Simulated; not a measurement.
`CC(C)[NH][Hf]([Cl])([Cl])[Cl]` + `[NH2][Ga]([Cl])[Cl]` → `CC(C)[NH][Ga]([Cl])[Cl]` + `[NH2][Hf]([Cl])([Cl])[Cl]`  (substitution at a C–N bond)

Program: an electronic-structure code. Geometries: PBE0-D4/def2-TZVP. ΔE: electronic, gas phase. CBS: MP2 limit from def2 TZ/QZ plus the TZ coupled-cluster correction, frozen cores. DFT in def2-TZVPP. def2 core potentials past Kr. For Ga, Hf outer-core shells are correlated without core-valence functions, which leaves a few kJ/mol of doubt a bond. Scalar relativity is left out up to krypton. Each species was taken in one conformer, which may not be the lowest.

```tsv
level	ΔE (eV)
r2SCAN-D4	0.07
BHLYP-D4	0.06
HF/def2-SVP	-0.01
SCS-MP2/def2-QZVPP	0.09
```

Task: What does CCSD(T)/CBS give? (An estimate is asked.)

Result: The calculation gave: +0.08 eV. The listed levels differ from it by -0.01, -0.02, -0.09, 0.01 eV.

Largest T1 diagnostic among the species: 0.014.

In def2-TZVPP, CCSD(T) changes the Hartree–Fock value by +0.11 eV (the triples alone add +0.02 eV) and MP2 changes it by +0.13 eV. From BLYP to BHLYP (50 % exact exchange), in def2-TZVPP and without D4, ΔE moves by +0.04 eV.

CCSD(T)/CBS has its own doubt, a few kJ/mol and more with outer-core shells, so smaller differences from it don't rank the levels.

Wall-clock times of runs on species here: PBE0-D4/def2-TZVP vibrational analysis (4 runs), 77 s to 4.8 min each. They ran on 2 to 5 threads of AMD EPYC 7R13 or Arm Neoverse V1, plus one NVIDIA H100 GPU for 2 of the runs. Shared hosts and GPUs; development build.
